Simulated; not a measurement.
Valence configurations of neutral nobelium (all share [Rn]). Calculated with a radial shooting solver on a logarithmic mesh with Libxc functionals: Dirac Kohn-Sham, BLYP, spin-unpolarised, spherical densities, finite nucleus; open shells fill j = l - 1/2 first; Fermi nuclear charge, rms radius 5.9 fm (estimated from 0.836 A^(1/3) + 0.57 fm). Energies are relative to 5f14 7s2; eigenvalues in eV.

\begin{tabular}{lrrrrrr}
valence & E (eV) & e(5f5/2) & e(5f7/2) & e(6d3/2) & e(7p1/2) & e(7s1/2) \\ \hline
5f14 7s2 & 0.000 & -6.725 & -4.394 & - & - & -4.069 \\
5f14 6d0.5 7s1.5 & 1.818 & -6.756 & -4.426 & -0.544 & - & -4.186 \\
5f14 7s1.5 7p0.5 & 1.465 & -7.454 & -5.122 & - & -1.526 & -4.518 \\
5f14 6d1 7s1 & 3.642 & -6.787 & -4.458 & -0.645 & - & -4.298 \\
5f13.5 6d0.5 7s1.5 7p0.5 & 4.021 & -9.864 & -7.477 & -1.483 & -1.717 & -4.921 \\
5f14 7s1 7p1 & 2.991 & -8.126 & -5.793 & - & -1.806 & -4.918 \\
5f13 6d1 7s2 & 5.792 & -11.566 & -9.125 & -1.550 & - & -4.838 \\
5f13 7s2 7p1 & 6.123 & -13.831 & -11.384 & - & -2.236 & -5.882 \\
5f13.5 6d1 7s1.5 & 4.200 & -9.014 & -6.629 & -0.992 & - & -4.516 \\
5f12 7s2 7p2 & 18.441 & -21.260 & -18.697 & - & -3.151 & -7.492 \\
\end{tabular}

NIST lists [Rn] 5f14 7s2 as the ground configuration; this level of theory agrees among the configurations tried. The energies are those of spherical spin-averaged densities, not of single terms.

Run times: 10 timed runs behind this took 0.21 to 0.25 s of wall time each (median 0.23 s), on one thread (processor not recorded).
